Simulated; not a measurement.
Program: an electronic-structure code. Geometries: PBE0-D4/def2-TZVP. ΔE: electronic, gas phase. CCSD(T)/CBS adds triple-zeta CCSD(T) − MP2 to the extrapolated MP2 energy (def2 sets, frozen cores). This one scheme is used for every species. Functionals use def2-TZVPP. B3LYP here is the variant with VWN-RPA as its local correlation; programs differ in this. One conformer a species, not always the lowest.

Reaction (substitution at a C–C bond): `FC(F)(Cl)C[SiH3]` + `BO` → `BOC[SiH3]` + `FC(F)Cl`

```
             level  ΔE (kcal/mol)  difference from CCSD(T)/CBS
            PBE-D4           18.8                         -2.2
         r2SCAN-D4           20.7                         -0.3
           PBE0-D4           19.9                         -1.1
          B3LYP-D4           18.2                         -2.8
           ωB97X-V           19.9                         -1.1
           ωB97M-V           20.8                         -0.2
            B2PLYP           18.9                         -2.1
               PBE           18.1                         -2.9
            r2SCAN           20.5                         -0.5
              PBE0           19.3                         -1.7
             B3LYP           17.1                         -3.9
     HF/def2-TZVPP           17.6                         -3.4
    MP2/def2-TZVPP           22.1                          1.1
SCS-MP2/def2-TZVPP           20.3                         -0.7
   CCSD/def2-TZVPP           20.1                         -0.9
CCSD(T)/def2-TZVPP           20.5                         -0.5
     HF/def2-QZVPP           17.4                         -3.6
    MP2/def2-QZVPP           22.3                          1.3
SCS-MP2/def2-QZVPP           20.6                         -0.4
      HF/CBS(def2)           17.4                         -3.6
     MP2/CBS(def2)           22.6                          1.6
    CCSD/CBS(def2)           20.6                         -0.4
       CCSD(T)/CBS           21.0                            0
```

Largest T1 diagnostic among the species: 0.014.

The D4 term adds +1.1 kcal/mol with B3LYP and +0.6 kcal/mol with PBE0; it sums over pairs of atoms, weighted by their polarisabilities, and B3LYP, whose exchange is more repulsive, gets the larger term. In def2-TZVPP, CCSD(T) changes the Hartree–Fock value by +2.8 kcal/mol (the triples alone add +0.3 kcal/mol) and MP2 changes it by +4.4 kcal/mol. From PBE to PBE0 (25 % exact exchange), in def2-TZVPP and without D4, ΔE moves by +1.2 kcal/mol.

CCSD(T)/CBS has its own doubt, a few kJ/mol and more with outer-core shells, so smaller differences from it don't rank the levels.

Wall-clock times of runs on species here (5 to 11 atoms): PBE-D4/def2-TZVPP single point (4 runs), 0.75 to 3.5 s each on 2 to 4 threads; B3LYP-D4/def2-TZVPP single point (4 runs), 0.85 to 6.5 s each on 2 to 4 threads; B97M-V/def2-TZVPP single point (3 runs), 2.5 to 13 s each on 2 threads; PBE0-D4/def2-TZVP relaxation (4 runs), 3.9 to 38 s each on 2 to 4 threads; MP2/def2-QZVPP single point (3 runs), 8.5 to 30 s each on 2 to 4 threads; CCSD(T)/def2-TZVPP single point (4 runs), 2.5 s to 7.7 min each on 2 to 4 threads. The processor was Arm Neoverse V1 (where recorded). Some hosts were shared with other jobs. The program was a development build.
